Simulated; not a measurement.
Trial structure: O3Zr, start arrangement: zigzag chain, atoms in the order O-O-Zr-O.

```xyz
4

O     -0.5357     0.0000    -2.7965
O      0.5357     0.0000    -0.9322
Zr    -0.5357     0.0000     0.9322
O      0.5357     0.0000     2.7965
```
Charge 0, spin multiplicity 1.

The numbers are results of B3LYP (VWN5)-D3(BJ)/def2-TZVP with def2 ECPs, restricted, not measurements.

After 12 energy evaluations the energy has fallen by 6.97 eV and the atoms rearrange to a network that is planar, 4 bonds (1 O with 1 neighbour, 2 O with 2 neighbours, 1 Zr with 3 neighbours). Against the start: Newly counted as bonds: O1–O2 (2.15 → 1.49 Å), O1–Zr3 (3.73 → 2.12 Å). The end point (Cs): first-order saddle, 187i cm⁻¹. The lowest imaginary mode moves mainly O1, O4, O2. The symmetry of the start probably held the run here.
Displaced along the imaginary mode, the structure relaxes by a further 0.71 eV and now the bonds are those of the previous point: three-dimensional, 4 bonds (1 O with 1 neighbour, 2 O with 2 neighbours, 1 Zr with 3 neighbours) (now against before: O–Zr 1.76/1.97 against 1.78/1.90/2.12 Å; sorted bond angles differing by up to 37°; O–O–Zr–O torsions 101° against 0/180°). The end point (Cs): minimum.

Final geometry:
Bonds (Å): O1–O2 1.493, O1–Zr3 1.966, O2–Zr3 1.966, Zr3–O4 1.763; angles (°): O2–O1–Zr3 67.7, O1–O2–Zr3 67.7, O1–Zr3–O2 44.6, O1–Zr3–O4 114.2, O2–Zr3–O4 114.2.

Spin–orbit coupling is left out, which matters for heavy atoms. The multiplicity was held at 1; other spin states were not compared, and one may lie lower. Bonds are judged by distance (1.2 times the sum of covalent radii, 1.32 for bridging hydrogen, 1.5 where pieces are held stiffly; atoms across a flat four-ring of two O, N, S or halogen bridges, and doubly bridged s-block atoms, are not joined).
